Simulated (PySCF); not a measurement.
Geometry:
```csv
atom,x (Å),y (Å),z (Å)
Co1,0.022,-0.007,0.067
H2,0.011,0.002,1.537
C3,0.039,-0.015,-1.721
O4,0.045,-0.023,-2.859
C5,1.769,-0.004,0.390
O6,2.875,-0.001,0.666
C7,-0.873,1.500,0.349
O8,-1.450,2.452,0.594
C9,-0.870,-1.515,0.363
O10,-1.445,-2.466,0.617
```

Geometry: PBE0-D3(BJ)/def2-SVP; GIAO shifts from PySCF 2.14.0 with density-fitted response routines, gas phase, non-relativistic, averaged over equivalent atoms.

At PBE/pcSseg-1 (pcSseg-2 on Co) (214 basis functions, 7.9 min wall time (6.6 min CPU) on 1 thread of an Intel Xeon, shared host):
| atoms | δ (ppm) |
| --- | --- |
| H2 | -5.79 |
| C3/C5/C7/C9 | 205.3 |
| O4/O6/O8/O10 | 414.3 |

Chemical shifts δ = σref − σ; $^{1}$H (σ = 31.20 ppm), $^{13}$C (σ = 180.03 ppm) against TMS; $^{17}$O (σ = 334.63 ppm) against H2O, all at this level.

Q: Estimate the result of repeating the calculation with PBE0/pcSseg-1 (pcSseg-2 on Co).

A: 
```
       atoms  δ at PBE0/pcSseg-1 (pcSseg-2 on Co)  change
          H2                                -9.17   -3.38
 C3/C5/C7/C9                                219.9   +14.6
O4/O6/O8/O10                                425.3   +11.0
```

Shifts are taken against calculated references (same method and geometry level): $^{1}$H (σ = 31.27 ppm) and $^{13}$C (σ = 184.41 ppm) vs TMS; $^{17}$O (σ = 334.56 ppm) vs H2O.

The largest change is at C3/C5/C7/C9 (carbon bonded to Co, O). Cost: 214 basis functions, 2.9 min wall time (2.5 min CPU) on 1 thread of an Intel Xeon, shared host.

The averaged O atoms aren't alike in the static structure (σ from -104 to -71 ppm); the average presumes fast exchange among these sites. Unscaled 17O shifts of doubly bonded oxygen tend to come out too high, by tens of ppm or more. Experimental scales use liquid or dissolved standards, which lie at an offset from isolated H2O (liquid H2O: subtract about 36 ppm).
